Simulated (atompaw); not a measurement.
**PBE PAW (atompaw) dataset for Sc, non-relativistic all-electron reference.**

atompaw 4.2.0.5 input, output lines left out:

```
Sc 21
GGA-PBE loggrid 1500 logderivrange -2 5 176
4 4 3 0 0 0
4 1 0
3 2 1
0 0 0
c
c
c
v
c
c
v
v
2
2.95 2.20 2.40 2.60
y
3.8
n
y
0.9
n
y
0.05
n
custom rrkj gramschmidtortho besselshape
3 0 troulliermartins
2.95
2.95
2.95
2.95
2.95
2.65
```

All-electron outer shells of the reference configuration (PBE, non-relativistic, ld1.x):

| shell | level (eV) | outermost node (bohr) | outermost maximum (bohr) |
| --- | --- | --- | --- |
| 3p | -33.61 | 0.39 | 0.97 |
| 4s | -4.15 | 1.33 | 3.14 |
| 3d | -3.37 | – | 1.10 |
| 4p | -1.48 | 1.50 | 4.03 |

(1) Estimate the cutoffs (Ry, on a coarse ladder) from which the occupation-weighted sum of valence levels, in a spherical-Bessel basis at the reference potential, stays within 10 and 1 mRy of its value at 400 Ry.

(2) Does the potential have ghost states?

(3) Is the overlap operator S = 1 + Σ q|β⟩⟨β| positive definite (Bessel basis up to 400 Ry)?

(4) Which valence shell sets the plane-wave cutoff?

Results:

(1) 8 Ry and 12 Ry.

(2) Ghost state, extra bound levels that the all-electron valence spectrum of the same l lacks: s at -5.2 eV. A true bound ghost makes a file unfit for plane-wave use.

(3) Yes: its lowest eigenvalue is 0.64 (p channel).

(4) 3d: its level needs 12 Ry to come within 1 mRy, against 6 Ry for 4s.

Time and hardware: the atompaw run behind this needed 0.7 s (wall time) on one thread (processor not recorded).
